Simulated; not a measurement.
Computed with an electronic-structure code on PBE0-D4/def2-TZVP structures; ΔE is electronic, products minus reactants. CCSD(T)/CBS adds triple-zeta CCSD(T) − MP2 to the extrapolated MP2 energy (def2 sets, frozen cores). Functionals use def2-TZVPP. For Ga outer-core shells are correlated without core-valence functions, which leaves a few kJ/mol of doubt a bond. Scalar relativity is left out up to krypton. One conformer a species, not always the lowest.

Consider the substitution at a C–O bond: `CO[CH2][GaH2]` + `[F][Al]([SH])[Cl]` → `C[S][Al]([F])[Cl]` + `O[CH2][GaH2]`.

```csv
level,ΔE (kcal/mol),difference from CCSD(T)/CBS
PBE-D4,-4.1,-0.1
B97M-V,-2.5,1.5
r2SCANh-D4,-3.5,0.5
BLYP,-2.9,1.1
RPA@PBE/def2-TZVPP,-2.0,2.0
HF/def2-SVP,1.0,5.0
CCSD(T)/def2-SVP,0.7,4.7
SCS-MP2/def2-TZVPP,-3.1,0.9
CCSD/def2-TZVPP,-2.6,1.4
SCS-MP2/def2-QZVPP,-3.9,0.1
CCSD(T)/CBS,-4.0,0
```

Largest T1 diagnostic among the species: 0.012.

In def2-TZVPP, CCSD(T) changes the Hartree–Fock value by −1.0 kcal/mol (the triples alone add −0.2 kcal/mol) and MP2 changes it by −2.0 kcal/mol. At CCSD(T), def2-SVP lies +4.7 kcal/mol from the extrapolated value and def2-TZVPP +1.3 kcal/mol. Leaving LDA and LC-ωPBE aside and taking each functional with its dispersion term where it has one, the values, not all of them listed here, spread over 1.8 kcal/mol, from revPBE-D4 to CAM-B3LYP-D4. LDA lies +1.4 kcal/mol from PBE without D4.

CCSD(T)/CBS has its own doubt, a few kJ/mol and more with outer-core shells, so smaller differences from it don't rank the levels.

Wall times of runs on species here (5 to 11 atoms): revPBE-D4/def2-TZVPP single point (4 runs), 1.3 to 6 s each; CAM-B3LYP-D4/def2-TZVPP single point (4 runs), 2.2 to 12 s each; B97M-V/def2-TZVPP single point (4 runs), 5 to 12 s each; PBE0-D4/def2-TZVP vibrational analysis (4 runs), 64 s to 2.6 min each. They ran on 2 to 4 threads of Arm Neoverse V1 or Intel Xeon Platinum 8488C (where recorded). Some hosts were shared, so the times are rough. The program was a development build.
